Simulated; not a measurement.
A set of 12 reactions (group exchange), with CCSD(T)/CBS values in kJ/mol:

```json
{"reaction": "`CCOBS` + `OC(F)BCl` → `SBBCl` + `CCOC(O)F`", "ΔE": "140.3"}
{"reaction": "`NC1CC1` + `C#N` → `N#CC1CC1` + NH₃", "ΔE": "-64.9"}
{"reaction": "`S[SiH2][SiH2]CCl` + `C=CCOCF` → `C=C[SiH2][SiH2]S` + `FCOCCCl`", "ΔE": "-13.4"}
{"reaction": "`CB(O)O` + `CC(O)F` → `CC(C)(O)F` + `OBO`", "ΔE": "12.6"}
{"reaction": "`C[Te]BF` + `C=CF` → `C=C(F)[Te]C` + `BF`", "ΔE": "90.2"}
{"reaction": "`CBC[SeH]` + CH₃NH₂ → `CBCN` + `C[SeH]`", "ΔE": "31.1"}
{"reaction": "`S[SiH2][SiH2]CCl` + `FCC(=S)S` → `FCC(=S)[SiH2]S` + `S[SiH2]CCl`", "ΔE": "-77.5"}
{"reaction": "`OP[SiH3]` + `[SiH3][SeH]` → `OP[SiH2][SeH]` + SiH₄", "ΔE": "-6.6"}
{"reaction": "`OP[SiH2][SiH3]` + `[GaH3]` → `OP[SiH2][GaH2]` + SiH₄", "ΔE": "-55.9"}
{"reaction": "`[CH3][Ga]([NH2])[OH]` + CH₃NH₂ → `N[CH2][Ga]([NH2])[OH]` + CH₄", "ΔE": "15.0"}
{"reaction": "`[CH3][SbH][SH]` + `CC=O` → `[CH3][SbH][C](C)=O` + H₂S", "ΔE": "59.8"}
{"reaction": "`C/C=[C](/F)[ZnH]` + `CCl` → `Cl[CH2][ZnH]` + `C/C=C\\F`", "ΔE": "6.9"}
```

Computed with an electronic-structure code on PBE0-D4/def2-TZVP structures; ΔE is electronic, products minus reactants. CCSD(T)/CBS is the MP2 limit (def2-TZVPP, def2-QZVPP) plus CCSD(T) − MP2 in def2-TZVPP, frozen cores. This one scheme is used for every species. Double bonds are as drawn, so ΔE can hold a change between cis and trans. DFT in def2-TZVPP. B3LYP here is the variant with VWN-RPA as its local correlation; programs differ in this. Elements past krypton have def2 core potentials. For Ga, Sb, Se, Te outer-core shells are correlated without core-valence functions, which leaves a few kJ/mol of doubt a bond. Scalar relativity is left out up to krypton. Each species was taken in one conformer, which may not be the lowest. Close contacts that the SMILES don't draw, and that count in the energies: Se···B 2.35 Å in `CBC[SeH]`; Ga···O 2.19 Å in `OP[SiH2][GaH2]`.

Question: Give the mean, mean absolute and largest difference (level minus CCSD(T)/CBS, kJ/mol) for: r2SCAN-D4, PBE0-D4, B3LYP-D4, B2PLYP, r2SCAN, PBE0, B3LYP, HF/def2-TZVPP, MP2/def2-TZVPP, SCS-MP2/def2-TZVPP, CCSD/def2-TZVPP, HF/def2-QZVPP, MP2/def2-QZVPP, MP2/CBS(def2). (Estimate.)

Answer: The calculation gave: 
```csv
level,mean,mean absolute,largest
r2SCAN-D4,0.6,4.5,15.1
PBE0-D4,1.6,4.7,15.9
B3LYP-D4,0.5,3.7,11.9
B2PLYP,1.6,3.1,7.9
r2SCAN,1.1,4.5,15.6
PBE0,3.1,5.8,17.7
B3LYP,3.1,6.0,15.4
HF/def2-TZVPP,2.8,8.0,-28.1
MP2/def2-TZVPP,-0.5,2.7,7.4
SCS-MP2/def2-TZVPP,-0.1,1.6,-4.4
CCSD/def2-TZVPP,0.3,1.5,-4.0
HF/def2-QZVPP,3.2,8.5,-28.8
MP2/def2-QZVPP,-0.2,2.5,6.3
MP2/CBS(def2),-0.2,2.8,6.9
```

The largest T1 diagnostic in the set is 0.016, for `FCC(=S)S` (customary mark 0.02).

CCSD(T)/CBS is a level of theory with its own doubt, and the functionals carry their triple-zeta basis error, so these figures describe this set and don't rank the functionals.

Wall times of runs on species here (3 to 13 atoms): PBE0-D4/def2-TZVPP single point (45 runs), 0.25 to 10 s each on 2 to 4 threads, plus one NVIDIA H100 GPU for one of the runs; r2SCAN-D4/def2-TZVPP single point (45 runs), 0.45 to 15 s each on 2 to 4 threads, plus one NVIDIA H100 GPU for one of the runs; MP2/def2-QZVPP single point (31 runs), 2.7 to 56 s each on 2 to 4 threads, plus one NVIDIA H100 GPU for 2 of the runs; PBE0-D4/def2-TZVP vibrational analysis (34 runs), 1.7 s to 3.9 min each on 2 to 4 threads, plus one NVIDIA H100 GPU for one of the runs. They ran on various AMD EPYC, Arm Neoverse and Intel Xeon processors (where recorded). Some hosts and some GPUs were shared with other jobs. The program was a development build.
